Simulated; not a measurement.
Worked example: the step energy

An elementary step of CH$_{4}$BFO$_{2}$, closed shell (CH₄BFO₂ ([CH3][O][B]([OH])[F]) → CH₄O ([CH3][OH]) + BOF (still joined by a long B–O bond); B–O, O–H broken or loosened, O–H formed or tightened). “Start” and “end” are the PBE0-D4/def2-TZVP structures reached by relaxing down either side of its saddle point, with the molecules still in contact.

Basis: def2-TZVPP and def2-QZVPP; cores frozen in the correlated methods.

Energies in eV:

| quantity | end | start |
| --- | --- | --- |
| Hartree–Fock, triple zeta (X = 3) | -8551.81490 | -8554.08460 |
| Hartree–Fock, quadruple zeta (X = 4) | -8552.22001 | -8554.48856 |
| MP2 correlation, X = 3 | -27.17426 | -26.87025 |
| MP2 correlation, X = 4 | -29.37458 | -29.07063 |
| CCSD(T) correlation, X = 3 | -28.60192 | -28.33746 |

(1) Work out the step energy at the basis limit: extrapolate Hartree–Fock as E(X) = E∞ + A exp(−7.88 √X) and the MP2 correlation as E(X) = E∞ + B X^−2.97 (the exponents that Neese and Valeev fitted for def2-TZVPP and QZVPP), then add CCSD(T) − MP2 in triple zeta.

T1 diagnostic: at most 0.015.

Results:

(1) Each step is linear, so take the differences first (end − start): Hartree–Fock 2.26970 (X = 3) and 2.26855 (X = 4); MP2 correlation -0.30401 and -0.30395; CCSD(T) correlation -0.26446.
Two points give E∞ = E(4) + w [E(4) − E(3)], with w = 1/(exp(7.88 (2 − √3)) − 1) = 0.1377 for Hartree–Fock and w = 1/((4/3)^2.97 − 1) = 0.7407 for the correlation.
Hartree–Fock: 2.26855 + 0.1377 × (-0.00115) = 2.2684 eV.
MP2 correlation: -0.30395 + 0.7407 × 0.00006 = -0.3039 eV.
CCSD(T) − MP2: -0.26446 − (-0.30401) = 0.0396 eV.
Sum: 2.2684 + (-0.3039) + 0.0396 = 2.0041 eV, or 46.22 kcal/mol. Plain CCSD(T) in triple zeta gives 2.0052 eV, so the larger basis shifts the result by -0.0011 eV.

Labels in which every atom is bracketed show which atoms are joined, not bond orders.

For scale, one of the runs: CCSD(T)/def2-TZVPP, 211 basis functions, launched by `dft run in.yaml --threads 4 --pin off --events-out ev --progress --plain --max-ram 9574MiB`. Time: 110 s of wall clock on 4 CPU threads of an Intel Xeon; the host was shared. Peak host memory: 3.3 GiB.
